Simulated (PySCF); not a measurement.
Compound: OsCp(CO)2(GeH3), C₇H₈GeO₂Os (singlet state).
Geometry (PBE0-D3(BJ)/def2-SVP, Å), atoms numbered from 1 in this order:
```
atom  x, y, z in Å
Os1    0.1806    0.3674   -0.3927
C2    -0.9894    0.4949    1.5681
C3     0.0365    1.4974    1.5879
C4     1.2955    0.8413    1.5460
C5     1.0583   -0.5732    1.5006
C6    -0.3508   -0.7780    1.5214
H7    -2.0626    0.6701    1.6101
H8    -0.1239    2.5729    1.6404
H9     2.2703    1.3256    1.5622
H10    1.8172   -1.3531    1.4816
H11   -0.8551   -1.7434    1.5071
C12    1.5837    0.2540   -1.6311
O13    2.4760    0.1815   -2.3542
C14   -0.7600    1.5017   -1.5507
O15   -1.3557    2.2189   -2.2253
Ge16  -0.8796   -1.5269   -1.6256
H17   -2.3604   -1.7039   -1.2009
H18   -0.1713   -2.8664   -1.2954
H19   -0.8719   -1.3877   -3.1651
```

Theory: PBE0-D3(BJ)/def2-SVP geometry optimisation, gas phase, def2 core potentials past Kr in PySCF 2.14.0.

Problem. Which atoms are bound to Os1, and at what distances?

Solution. 8 atoms: C14 1.874 Å, C12 1.875 Å, C3 2.285 Å, C4 2.286 Å, C2 2.287 Å, C5 2.289 Å, C6 2.293 Å, Ge16 2.497 Å. The nearest atom not counted as bound is H8, at 3.01 Å (others tie with it).

Problem. List the angles at Os1, the widest 15.

Solution. 
| angle | degrees | distance of the outer atoms (Å) |
| --- | --- | --- |
| C2–Os1–C12 | 162.3 | 4.11 |
| C5–Os1–C14 | 162.2 | 4.11 |
| C4–Os1–Ge16 | 141.6 | 4.52 |
| C3–Os1–Ge16 | 140.9 | 4.51 |
| C6–Os1–C14 | 134.6 | 3.85 |
| C6–Os1–C12 | 134.0 | 3.84 |
| C3–Os1–C12 | 130.5 | 3.78 |
| C4–Os1–C14 | 130.0 | 3.77 |
| C5–Os1–Ge16 | 105.0 | 3.80 |
| C2–Os1–Ge16 | 104.4 | 3.78 |
| C2–Os1–C14 | 103.8 | 3.29 |
| C5–Os1–C12 | 103.6 | 3.28 |
| C4–Os1–C12 | 102.0 | 3.24 |
| C3–Os1–C14 | 101.8 | 3.24 |
| C12–Os1–C14 | 90.2 | 2.66 |

Problem. Describe the arrangement about Os1 in numbers.

Solution. Angles from 36.2° to 162.3°. Some of the bound atoms are bonded to each other. The Os–C distances aren't all alike: 1.874 to 2.293 Å. Differences among atoms that Cs makes equivalent are scatter left by the optimiser.

Problem. What are the other bond lengths?

Solution. C2–C3, C4–C5 1.435 Å; C2–C6, C3–C4, C5–C6 1.423 Å; C12–O13, C14–O15 1.151 Å. (A selection.)

Problem. Give some angles away from the centre.

Solution. Os1–C2–C3 71.6°, C3–C2–C6 107.7°, Os1–C12–O13 177.6°.

Problem. What are the rotational constants (commonest isotopes, rigid rotor)?

Solution. A = 847.4, B = 602.9, C = 545.0 MHz: an asymmetric top.

Point group: Cs (every atom within 0.08 Å of its image). Charge 0, singlet. Whether it is a minimum is left open (no frequencies).

Time and hardware: the PBE0-D3(BJ)/def2-SVP geometry optimisation behind this (19 atoms in its input) took 12 min of wall time on one thread of Arm Neoverse V1, with a peak memory of 1.4 GiB. The host was shared with other jobs, which can slow a run.
